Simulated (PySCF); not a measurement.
Geometry:
```csv
atom,x (Å),y (Å),z (Å)
B1,-0.066,-0.012,-2.076
C2,0.007,-0.003,-0.465
N3,0.054,-0.001,0.689
C4,0.094,-0.003,2.095
H5,-0.931,-0.039,2.489
H6,0.592,0.910,2.449
H7,0.651,-0.884,2.444
Cl8,1.678,-0.011,-2.632
Cl9,-0.981,1.517,-2.505
Cl10,-0.972,-1.551,-2.486
```

No solvent model, rapidly exchanging positions averaged, no relativistic terms, one conformer. Coordinates at the PBE0-D3(BJ)/def2-SVP level; PBE0/pcSseg-1 with gauge-including orbitals; PySCF.

Chemical shifts δ = σref − σ; ¹³C (184.41 ppm) and ¹H (31.27 ppm) against TMS; BF3·OEt2 for ¹¹B (100.73 ppm); ¹⁵N (265.67 ppm) against NH3; ³⁵Cl (943.27 ppm) against HCl, all at this level.

```tsv
atoms	nucleus	count	Hirshfeld charge	δ (ppm)
C2	¹³C	1	0.14	129.9
H5/H6/H7	¹H	3	0.09	?
Cl8/Cl9/Cl10	³⁵Cl	3	-0.16	121
C4	¹³C	1	0.00	?
B1	¹¹B	1	0.07	-4.3
N3	¹⁵N	1	0.02	166.5
```

Estimate the values marked ?.

Results:


- C4: 26.2 ppm, carbon bonded to N, 3 H
- H5/H6/H7: 3.38 ppm, hydrogen on a carbon bonded to N

A carbon bonded to boron is broadened by the quadrupolar boron nucleus and is often missing from a measured spectrum. Shifts are as computed. Against solution values, carbons near 30 ppm lie about +2 ppm off and those near 130 ppm about +5 ppm. Of 1211 compounds with measured shifts, 218 miss one by over three times the rms of a fit or turn the order of signals round; such compounds aren't used in these exercises. Experimental scales use liquid or dissolved standards, which lie at an offset from isolated NH3 (liquid NH3: subtract about 20 ppm). Unscaled 15N shifts of sp2 nitrogen come out 20 to 40 ppm too high even then.

Run time: the PBE0/pcSseg-1 NMR shielding run behind this (10 atoms in its input) took 54 s of wall time on one thread of AMD EPYC, with a peak memory of 0.91 GiB. The host was shared, so the time is rough.
